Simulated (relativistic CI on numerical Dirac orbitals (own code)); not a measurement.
## Calculated levels, Cf⁹⁷⁺

These numbers are calculated, not measured: Dirac equation for one electron, model QED (radiative potential, 1s self-energy scaled to tabulated hydrogen-like ionisation energies) (own radial code, finite nucleus).

Configurations in the expansion: 1s, 2s, 2p, 3s, 3p, 3d, 4s, 4p, 4d, 4f, 5s, 5p, 5d, 5f, 5g, 6s, 6p, 6d. Levels of other configurations are missing.

The lowest level is 1s ²S1/2, with 100 % of that term; Hund's rules for 1s give ²S with J = 1/2, in agreement.

| No. | Configuration | Term | J | E (eV) | % | Landé g | Lifetime (s) |
| --- | --- | --- | --- | --- | --- | --- | --- |
| 1 | 1s | ²S | 1/2 | 0 | 100 | 1.604 |  |
| 2 | 2p | ²P° | 1/2 | 113129 | 100 | 0.562 | 1.64e-17 |
| 3 | 2s | ²S | 1/2 | 113242 | 100 | 1.898 |  |
| 4 | 2p | ²P° | 3/2 | 119356 | 100 | 1.264 | 2.01e-17 |
| 5 | 3p | ²P° | 1/2 | 136087 | 100 | 0.621 | 6.16e-17 |
| 6 | 3s | ²S | 1/2 | 136120 | 100 | 1.958 | 6.15e-16 |
| 7 | 3d | ²D | 3/2 | 137941 | 100 | 0.768 | 1.32e-16 |
| 8 | 3p | ²P° | 3/2 | 137945 | 100 | 1.302 | 6.27e-17 |
| 9 | 3d | ²D | 5/2 | 138394 | 100 | 1.171 | 1.60e-16 |
| 10 | 4p | ²P° | 1/2 | 143837 | 100 | 0.642 | 1.51e-16 |
| 11 | 4s | ²S | 1/2 | 143851 | 100 | 1.978 | 9.87e-16 |
| 12 | 4d | ²D | 3/2 | 144608 | 100 | 0.782 | 2.95e-16 |
| 13 | 4p | ²P° | 3/2 | 144609 | 100 | 1.316 | 1.44e-16 |
| 14 | 4f | ²F° | 5/2 | 144800 | 100 | 0.840 | 7.11e-16 |
| 15 | 4d | ²D | 5/2 | 144801 | 100 | 1.184 | 3.64e-16 |
| 16 | 4f | ²F° | 7/2 | 144891 | 100 | 1.127 | 7.59e-16 |
| 17 | 5p | ²P° | 1/2 | 147309 | 100 | 0.651 | 3.02e-16 |
| 18 | 5s | ²S | 1/2 | 147316 | 100 | 1.987 | 1.65e-15 |
| 19 | 5d | ²D | 3/2 | 147698 | 100 | 0.788 | 5.60e-16 |
| 20 | 5p | ²P° | 3/2 | 147698 | 100 | 1.323 | 2.77e-16 |
| 21 | 5f | ²F° | 5/2 | 147797 | 100 | 0.846 | 1.35e-15 |
| 22 | 5d | ²D | 5/2 | 147797 | 100 | 1.190 | 6.92e-16 |
| 23 | 5g | ²G | 7/2 | 147843 | 100 | 0.878 | 2.42e-15 |
| 24 | 5f | ²F° | 7/2 | 147843 | 100 | 1.133 | 1.44e-15 |
| 25 | 5g | ²G | 9/2 | 147871 | 100 | 1.101 | 2.49e-15 |
| 26 | 6p | ²P° | 1/2 | 149149 | 100 | 0.656 | 5.29e-16 |
| 27 | 6s | ²S | 1/2 | 149153 | 100 | 1.992 | 2.62e-15 |
| 28 | 6d | ²D | 3/2 | 149371 | 100 | 0.792 | 9.52e-16 |
| 29 | 6p | ²P° | 3/2 | 149372 | 100 | 1.326 | 4.76e-16 |
| 30 | 6d | ²D | 5/2 | 149428 | 100 | 1.193 | 1.18e-15 |

Energies count from the lowest computed level; ° marks odd parity; lifetimes are radiative, by E1, M1, E2, M2 decay to levels of this space only; some are left blank where a channel outside the calculation adds to the decay or the decay crosses a small, uncertain gap.

A run of the calculation behind this needed 1.4 s of wall time on one thread (processor not recorded).
